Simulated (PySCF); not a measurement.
Job file and geometry (Å, from GFN2-xTB) of an NMR shielding run on SMILES CCCB(C)N=C(C)C, C₇H₁₆BN, GIAO PBE0/pcSseg-1 NMR shielding, non-relativistic, gas phase in PySCF; density fitting, a coarse starting grid and PySCF grid level 2 are the driver's defaults:

```
$ OMP_NUM_THREADS=1 python probes_run.py task.json out

{"job": {"kind": "nmr", "xc": "PBE0", "basis": "pcSseg-1"}, "charge": 0, "multiplicity": 1}
C     -3.084068     1.203239    -0.973354
C     -1.706271     0.601388    -0.718863
C     -1.637419    -0.130001     0.621869
B     -0.219316    -0.799700     0.957793
C     -0.129803    -1.982067     2.026200
N      0.890006    -0.358183     0.342732
C      1.899343     0.070250    -0.245067
C      2.721435     1.201946     0.306626
C      2.370006    -0.507651    -1.550573
H     -3.328895     1.934845    -0.205634
H     -3.118548     1.698466    -1.941990
H     -3.846573     0.426684    -0.959150
H     -0.954970     1.394465    -0.738190
H     -1.463971    -0.097348    -1.523243
H     -1.882039     0.581012     1.416463
H     -2.421194    -0.890522     0.647065
H     -0.653898    -1.721793     2.942911
H     -0.605369    -2.879867     1.635789
H      0.893267    -2.240529     2.286921
H      3.749645     0.877705     0.458997
H      2.309160     1.543562     1.251944
H      2.732566     2.030361    -0.400047
H      2.351721     0.261968    -2.320594
H      1.729812    -1.331256    -1.853916
H      3.394439    -0.862827    -1.455556
```

Problem. Write the output of this run.

Solution. 
```
coarse grid: 19672 points
cycle   1  E = -355.3737035310  dE =  8.400e-01  |g| = 6.513e-01  |ddm| = 4.186e+00
cycle   2  E = -355.2798430237  dE =  9.386e-02  |g| = 9.236e-01  |ddm| = 1.403e+00
cycle   3  E = -355.4818966668  dE = -2.021e-01  |g| = 1.778e-01  |ddm| = 9.173e-01
cycle   4  E = -355.4889015665  dE = -7.005e-03  |g| = 3.554e-02  |ddm| = 1.416e-01
cycle   5  E = -355.4891388741  dE = -2.373e-04  |g| = 1.226e-02  |ddm| = 3.605e-02
cycle   6  E = -355.4891758766  dE = -3.700e-05  |g| = 3.015e-03  |ddm| = 1.287e-02
cycle   7  E = -355.4891778944  dE = -2.018e-06  |g| = 7.063e-04  |ddm| = 2.758e-03
final grid: 186608 points
cycle   8  E = -355.5395639379  dE = -6.420e-05  |g| = 1.022e-02  |ddm| = 3.763e-02
cycle   9  E = -355.5395587027  dE =  5.235e-06  |g| = 1.127e-02  |ddm| = 1.775e-02
cycle  10  E = -355.5395910508  dE = -3.235e-05  |g| = 7.014e-04  |ddm| = 9.337e-03
cycle  11  E = -355.5395911394  dE = -8.857e-08  |g| = 3.472e-04  |ddm| = 7.259e-04
cycle  12  E = -355.5395911615  dE = -2.211e-08  |g| = 1.120e-04  |ddm| = 2.973e-04
cycle  13  E = -355.5395911644  dE = -2.904e-09  |g| = 2.709e-05  |ddm| = 1.177e-04
cycle  14  E = -355.5395911645  dE = -1.586e-10  |g| = 6.757e-06  |ddm| = 2.332e-05
converged SCF energy = -355.5395911645

GIAO shielding tensors (ppm)
atom      isotropic    diamagn.    paramagn.     s11        s22        s33       span
  0 C      166.593     245.696     -79.103    152.797    159.455    187.526     34.729
  1 C      162.751     249.159     -86.408    153.869    163.928    170.456     16.587
  2 C      160.859     255.571     -94.712    149.130    151.091    182.357     33.228
  3 B       73.618     198.289    -124.671     43.343     60.066    117.444     74.101
  4 C      182.624     252.594     -69.970    177.349    178.183    192.339     14.991
  5 N     -120.351     326.341    -446.691   -257.083   -146.579     42.609    299.692
  6 C       33.016     259.962    -226.946    -43.795      6.237    136.606    180.401
  7 C      157.305     249.881     -92.576    135.636    147.346    188.932     53.296
  8 C      157.168     250.270     -93.102    135.392    147.390    188.723     53.331
  9 H       30.835      29.551       1.284     27.083     28.848     36.574      9.491
 10 H       30.490      28.659       1.832     25.551     28.013     37.907     12.356
 11 H       30.808      29.221       1.587     26.746     29.071     36.607      9.861
 12 H       30.601      36.145      -5.543     24.693     31.180     35.932     11.239
 13 H       30.626      35.240      -4.614     25.656     30.933     35.288      9.632
 14 H       30.876      34.914      -4.039     27.258     30.260     35.109      7.851
 15 H       30.987      35.018      -4.031     26.374     31.303     35.283      8.909
 16 H       31.353      30.981       0.372     27.241     29.723     37.095      9.854
 17 H       31.283      31.287      -0.004     27.633     29.092     37.126      9.493
 18 H       31.520      31.707      -0.187     26.915     29.873     37.772     10.857
 19 H       29.624      28.466       1.159     26.405     28.077     34.392      7.987
 20 H       29.907      31.640      -1.733     26.231     29.208     34.281      8.051
 21 H       29.623      30.351      -0.728     27.029     27.988     33.854      6.825
 22 H       29.601      30.751      -1.150     27.241     27.814     33.749      6.509
 23 H       29.897      32.235      -2.338     26.301     29.291     34.100      7.800
 24 H       29.659      28.822       0.837     26.379     28.166     34.431      8.052
```

Size and cost of the density-fitted run: 233 basis functions, 2 min wall time on 1 thread of an Arm Neoverse N1, shared host; peak memory 1.1 GiB.
